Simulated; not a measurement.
Reactions of C$_{2}$H$_{9}$BSSi, SMILES `CB(S)C[SiH3]`.

Isolated molecules relaxed with PBE0-D4/def2-TZVP; ΔE leaves out vibrations. CCSD(T)/CBS adds triple-zeta CCSD(T) − MP2 to the extrapolated MP2 energy (def2 sets, frozen cores). This one scheme is used for every species. DFT in def2-TZVPP. For Br, Ge, Mg, Se outer-core shells are correlated without core-valence functions, which leaves a few kJ/mol of doubt a bond. Scalar relativity is left out up to krypton. Each species was taken in one conformer, which may not be the lowest.

| reaction | ωB97M-V (eV) | HF/CBS(def2) (eV) |
| --- | --- | --- |
| `CB(S)C[SiH3]` + `[CH3][Mg][OH]` → `[CH3][Mg][O][SiH3]` + `CB(C)S` | -1.15 | -1.49 |
| `CB(S)C[SiH3]` + `CO[SiH](O)Br` → `CO[SiH](Br)O[SiH3]` + `CB(C)S` | -0.96 | -1.28 |
| `CB(S)C[SiH3]` + `[OH][GeH]([F])[F]` → `[F][GeH]([F])[O][SiH3]` + `CB(C)S` | -0.89 | -1.22 |
| `CB(S)C[SiH3]` + `[SiH3][NH][AlH][Cl]` → `[SiH3][N]([SiH3])[AlH][Cl]` + `CB(C)S` | -0.48 | -0.55 |
| `CB(S)C[SiH3]` + `N#CO` → `COC#N` + `[SiH3]CBS` | 0.88 | 0.68 |
| `CB(S)C[SiH3]` + `COC1[SiH2][SiH2]1` → `COB(C)S` + `[SiH3]CC1[SiH2][SiH2]1` | -1.63 | -1.70 |
| `CB(S)C[SiH3]` + `NC[SeH]` → `CNC[SeH]` + `[SiH3]CBS` | 0.75 | 0.64 |
| `CB(S)C[SiH3]` + `NCBCl` → `CB(N)C[SiH3]` + `SCBCl` | -0.69 | -0.75 |
| `CB(S)C[SiH3]` + `BNC` → `BN(C)[SiH3]` + `CB(C)S` | -0.25 | -0.38 |
| `CB(S)C[SiH3]` + `BCS` → `BCSC[SiH3]` + `CBS` | 0.63 | 0.59 |

(1) Give the CCSD(T)/CBS values in the same order. (Best estimate.)

Largest T1 diagnostic: 0.014, for `N#CO`.

## Answers

(1) The program gave: -1.20, -0.99, -0.92, -0.49, 0.89, -1.66, 0.75, -0.67, -0.27, 0.62 eV.

Wall times of runs on species here (4 to 15 atoms): PBE0-D4/def2-TZVPP single point (26 runs), 0.7 to 9.5 s each on 2 to 4 threads, plus one NVIDIA H100 GPU for 3 of the runs; PBE0-D4/def2-TZVP vibrational analysis (19 runs), 21 s to 4.4 min each on 2 to 4 threads, plus one NVIDIA H100 GPU for one of the runs. They ran on various AMD EPYC, Arm Neoverse and Intel Xeon processors (where recorded). Some hosts and some GPUs were shared, and the program was a development build.
